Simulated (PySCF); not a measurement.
## Spin states and ions at one geometry of [Ra(CH3)3]−

PySCF 2.14.0, RKS PBE0, Ra CRENBL with ECP78, C def2-SVP, H def2-SVP; non-relativistic Hamiltonian with scalar-relativistic core potentials where named; density fitting; no spin-orbit coupling; singlets restricted, open shells unrestricted. The geometry is relaxed for charge -1, singlet, vacuum:

```xyz
13

Ra    0.0000    0.0000    0.6810
C     2.8299   -0.0045   -0.0051
H     3.1009    0.7337   -0.7933
H     3.4979    0.2506    0.8514
H     3.2184   -0.9782   -0.3814
C    -1.4110    2.4530   -0.0051
H    -2.1859    2.3186   -0.7933
H    -1.9660    2.9040    0.8514
H    -0.7621    3.2763   -0.3814
C    -1.4188   -2.4485   -0.0051
H    -0.9150   -3.0524   -0.7933
H    -1.5319   -3.1546    0.8514
H    -2.4563   -2.2981   -0.3814
```

Energies count from the relaxed state; an electron taken off or put on is at rest in vacuum. Charges and spins are Mulliken's.

| state | energy (eV) | spin squared | charge on Ra1 (e) | spin on Ra1 (e) | dipole about the centre of mass (D) |
| --- | --- | --- | --- | --- | --- |
| charge -1, singlet, vacuum | 0.00 | 0.00 | 0.99 | 0.00 | 4.96 |
| charge 0, doublet, vacuum | 2.23 | 0.77 | 1.21 | -0.01 | 3.46 |

Question: What does the state charge -1, triplet, vacuum give?

Answer: energy (eV) 2.06, spin squared 2.01, charge on Ra1 (e) 0.35, spin on Ra1 (e) 0.96, dipole about the centre of mass (D) 5.56.

With an electron taken off (doublet) the charges change, summed by element, by Ra +0.23 e, C +0.14 e, H +0.64 e. The vertical ionisation energy is 2.23 eV, against −ε(HOMO) = 0.61 eV of the relaxed state. The level lies 1.6 eV too high, as is usual for semilocal functionals and global hybrids, which keep a self-interaction error.

Open shells may have lower solutions than those found.

Time and hardware: 4 timed runs behind this (inputs of 13 atoms) took 6.3 s to 1.7 min of wall time each, on 2 threads of Arm Neoverse V1. The hosts were shared with other jobs.
